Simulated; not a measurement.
Reactions of BClFH$_{4}$NSi, SMILES `NB[SiH](F)Cl`.

Gas-phase electronic energies from the program, PBE0-D4/def2-TZVP geometries. CCSD(T)/CBS adds triple-zeta CCSD(T) − MP2 to the extrapolated MP2 energy (def2 sets, frozen cores). This one scheme is used for every species. Double bonds are as drawn, so ΔE can hold a change between cis and trans. Functionals use def2-TZVPP. Elements past krypton have def2 core potentials. For Sn outer-core shells are correlated without core-valence functions, which leaves a few kJ/mol of doubt a bond. One conformer a species, not always the lowest.

| reaction | CCSD(T)/CBS(def2) (kJ/mol) |
| --- | --- |
| `NB[SiH](F)Cl` + H–F → `NBF` + `F[SiH2]Cl` | -141 |
| `NB[SiH](F)Cl` → `N[SiH](Cl)BF` | ? |
| `NB[SiH](F)Cl` + `N[SiH3]` → `F[SiH](Cl)N[SiH3]` + `BN` | -98 |
| `NB[SiH](F)Cl` + `[SnH4]` → `N[BH][SnH3]` + `F[SiH2]Cl` | ? |
| `NB[SiH](F)Cl` + CH₄ → `C[SiH](F)BN` + HCl | 110 |
| `NB[SiH](F)Cl` + `C/C=C\F` → `C/C(BN)=C\F` + `F[SiH2]Cl` | -39 |
| `NB[SiH](F)Cl` → `NBF` + `[SiH]Cl` | 191 |
| `NB[SiH](F)Cl` → `N[SiH](F)BCl` | 94 |
| `NB[SiH](F)Cl` → `NBCl` + `F[SiH]` | 208 |
| `NB[SiH](F)Cl` + `BF` → `NBBF` + `F[SiH2]Cl` | ? |

(1) Fill in the missing values. (Estimate.)

Largest T1 diagnostic: 0.015, for `F[SiH]`.

Results:

(1) The program gave: `NB[SiH](F)Cl` → `N[SiH](Cl)BF`: +96.7 kJ/mol; `NB[SiH](F)Cl` + `[SnH4]` → `N[BH][SnH3]` + `F[SiH2]Cl`: -11.4 kJ/mol; `NB[SiH](F)Cl` + `BF` → `NBBF` + `F[SiH2]Cl`: +18.9 kJ/mol.

Wall times of runs on species here (2 to 13 atoms): PBE0-D4/def2-TZVPP single point (21 runs), 0.15 to 7.5 s each; PBE0-D4/def2-TZVP vibrational analysis (18 runs), 1.2 s to 4.6 min each. They ran on 2 to 4 threads of various AMD EPYC, Arm Neoverse and Intel Xeon processors (where recorded). Some hosts were shared with other jobs. The program was a development build.
